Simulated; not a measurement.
`O=C=C=C[SiH3]` → `C=C=C=O` + `[SiH2]` at 400 K and 1 bar (silylene formation by 1,1-elimination).

Calculated with an electronic-structure code (gas phase, PBE0-D4/def2-TZVP geometries, no zero-point term in ΔE). CBS: MP2 limit from def2 TZ/QZ plus the TZ coupled-cluster correction, frozen cores. This one scheme is used for every species.

```
        species  CCSD(T)/CBS energy (Eh)  H − E (kJ/mol)  S (J/(mol·K))
`O=C=C=C[SiH3]`               -480.71546           169.9          365.7
      `C=C=C=O`               -190.43553           119.5          294.5
       `[SiH2]`               -290.19011            44.2          218.1
```

H − E and S are ideal-gas, rigid-rotor, harmonic terms from PBE0-D4/def2-TZVP. 1 Eh = 2625.50 kJ/mol, R = 8.31446 J/(mol·K).

Task: By hand: ΔE, ΔH, ΔS and ΔG.

Result: ΔE = (-190.43553) + (-290.19011) − (-480.71546) = 0.08982 Eh = 235.8 kJ/mol. Δ(H − E) = 119.5 + 44.2 − 169.9 = -6.2, so ΔH = 229.6 kJ/mol. ΔS = 294.5 + 218.1 − 365.7 = 146.9 J/(mol·K). ΔG = 229.6 − 400 × (146.9)/1000 = 170.8 kJ/mol.

Task: By hand: the equilibrium constant, and the temperature at which ΔG would vanish if ΔH and ΔS stayed fixed.

Result: log₁₀ K = −ΔG/(RT ln 10) = -22.3. ΔG = 0 at ΔH/ΔS = 1563 K.

The number of gas molecules changes by +1, which sets the sign of ΔS. A doubt of 5 kJ/mol in ΔE shifts log₁₀ K by 0.7 here. These are equilibria of isolated gas molecules and say nothing of rates. Largest T1 diagnostic: 0.018 (customary marks: 0.02 for closed shells, 0.045 for open ones).

Wall-clock times of runs on species here (3 to 9 atoms): PBE0-D4/def2-TZVP relaxation (3 runs), 1.3 to 37 s each; PBE0-D4/def2-TZVP vibrational analysis (3 runs), 0.9 s to 2.6 min each. They ran on 2 threads of AMD EPYC 7R32 or Arm Neoverse V2 (where recorded). Some hosts were shared, so the times are rough. The program was a development build.
